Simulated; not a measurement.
Reactions of CH6BFGe, SMILES `C[BH][GeH2][F]`.

Gas-phase electronic energies from the program, PBE0-D4/def2-TZVP geometries. CBS: MP2 limit from def2 TZ/QZ plus the TZ coupled-cluster correction, frozen cores. This one scheme is used for every species. Functionals use def2-TZVPP. For Ge, Se outer-core shells are correlated without core-valence functions, which leaves a few kJ/mol of doubt a bond. Scalar relativity is left out up to krypton. One conformer a species, not always the lowest.

```json
{"reaction": "`C[BH][GeH2][F]` + `NC=O` → `CNC=O` + `[BH2][GeH2][F]`", "ωB97X-V (eV)": "0.75", "B2PLYP (eV)": "0.77", "PBE-D4 (eV)": "0.82"}
{"reaction": "`C[BH][GeH2][F]` + `C[SiH](N)S` → `[BH2][GeH2][F]` + `CN[SiH](C)S`", "ωB97X-V (eV)": "0.94", "B2PLYP (eV)": "0.98", "PBE-D4 (eV)": "1.01"}
{"reaction": "`C[BH][GeH2][F]` + `C=C(C)C=O` → `CBC=O` + `C=[C](C)[GeH2][F]`", "ωB97X-V (eV)": "0.22", "B2PLYP (eV)": "0.22", "PBE-D4 (eV)": "0.28"}
{"reaction": "`C[BH][GeH2][F]` + `F[SiH2][SiH2]S` → `F[BH][GeH2][F]` + `C[SiH2][SiH2]S`", "ωB97X-V (eV)": "-0.06", "B2PLYP (eV)": "-0.05", "PBE-D4 (eV)": "-0.14"}
{"reaction": "`C[BH][GeH2][F]` + `[F][Zn][CH2][SiH3]` → `C[BH][GeH2][SiH3]` + `F[CH2][Zn][F]`", "ωB97X-V (eV)": "1.61", "B2PLYP (eV)": "1.65", "PBE-D4 (eV)": "1.39"}
{"reaction": "`C[BH][GeH2][F]` + `[CH3][Al]([F])[F]` → `C[BH][GeH2][CH3]` + `[F][Al]([F])[F]`", "ωB97X-V (eV)": "-0.83", "B2PLYP (eV)": "-0.89", "PBE-D4 (eV)": "-0.80"}
{"reaction": "`C[BH][GeH2][F]` + `CNNC` → `C[NH][GeH2][F]` + `CBNC`", "ωB97X-V (eV)": "-3.30", "B2PLYP (eV)": "-3.45", "PBE-D4 (eV)": "-3.23"}
{"reaction": "`C[BH][GeH2][F]` + `C[SiH2][AlH][OH]` → `C[BH][AlH][SiH2]C` + `[OH][GeH2][F]`", "ωB97X-V (eV)": "1.28", "B2PLYP (eV)": "1.33", "PBE-D4 (eV)": "1.24"}
{"reaction": "`C[BH][GeH2][F]` + `NC=[Se]` → `CBNC=[Se]` + `[F][GeH3]`", "ωB97X-V (eV)": "-1.26", "B2PLYP (eV)": "-1.33", "PBE-D4 (eV)": "-1.22"}
{"reaction": "`C[BH][GeH2][F]` + `N=C1CC1Cl` → `C[BH][GeH2][Cl]` + `N=C1CC1F`", "ωB97X-V (eV)": "0.01", "B2PLYP (eV)": "0.05", "PBE-D4 (eV)": "0.00"}
```

Give the CCSD(T)/CBS values in the same order. (An estimate is asked.)

The calculation gave: 0.77, 0.98, 0.20, -0.03, 1.64, -1.00, -3.43, 1.33, -1.31, 0.06 eV.

Largest T1 diagnostic: 0.017, for `CBNC=[Se]`.

Wall-clock times of runs on species here (4 to 15 atoms): PBE-D4/def2-TZVPP single point (30 runs), 0.35 to 5.5 s each on 2 to 4 threads; wB97X-V/def2-TZVPP single point (30 runs), 0.75 to 22 s each on 2 to 4 threads; PBE0-D4/def2-TZVP relaxation (30 runs), 1.9 s to 2.2 min each on 2 to 4 threads; CCSD(T)/def2-TZVPP single point (28 runs), 1.8 s to 22 min each on 2 to 4 threads, plus one NVIDIA H100 GPU for one of the runs. They ran on various AMD EPYC, Arm Neoverse and Intel Xeon processors (where recorded). Some hosts and some GPUs were shared, and the program was a development build.
